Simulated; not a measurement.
Effect of the nuclear size on the actinium ion Ac3+, [Rn]. Method: Dirac Kohn-Sham, relativistic LDA (MacDonald-Vosko exchange, VWN5 correlation), spin-unpolarised, spherical densities, finite nucleus; Fermi nuclear charge, rms radius 5.6697 fm; computed with a radial shooting solver on a logarithmic mesh with Libxc functionals. The rms radius is varied about that value; shifts are against it.

rms radius (fm)  total energy shift (eV)  density at nucleus (e/bohr^3)  1s1/2 shift (meV)  2s1/2 shift (meV)  5p1/2 shift (meV)  6s1/2 shift (meV)  6p1/2 shift (meV)  6p3/2 shift (meV)  7s1/2 (empty) shift (meV)
5.0857                             -50.9                      5.042e+06             -19800              -3230             -0.632              -9.02              0.191              0.849                      -2.01
5.3976                             -24.1                      4.887e+06              -9340              -1520             -0.300              -4.26              0.090              0.401                     -0.950
5.6697                                 0                      4.763e+06              0.000              0.000              0.000              0.000              0.000              0.000                      0.000
5.9872                              28.8                      4.629e+06              11200               1820              0.363               5.10             -0.107             -0.480                       1.14
6.3331                              61.0                      4.495e+06              23700               3860              0.774               10.8             -0.226              -1.02                       2.41

Slopes of the eigenvalues against <r^2> in GHz/fm^2, as finite differences over the two radii next to the reference (eigenvalue slopes, not the field-shift constants of lines): 1s1/2 739000, 2s1/2 121000, 5p1/2 23.9, 6s1/2 337, 6p1/2 -7.11, 6p3/2 -31.8, 7s1/2 (empty) 75.1.

Time and hardware: 5 timed runs behind this took 0.2 s of wall time each, on one thread (processor not recorded).
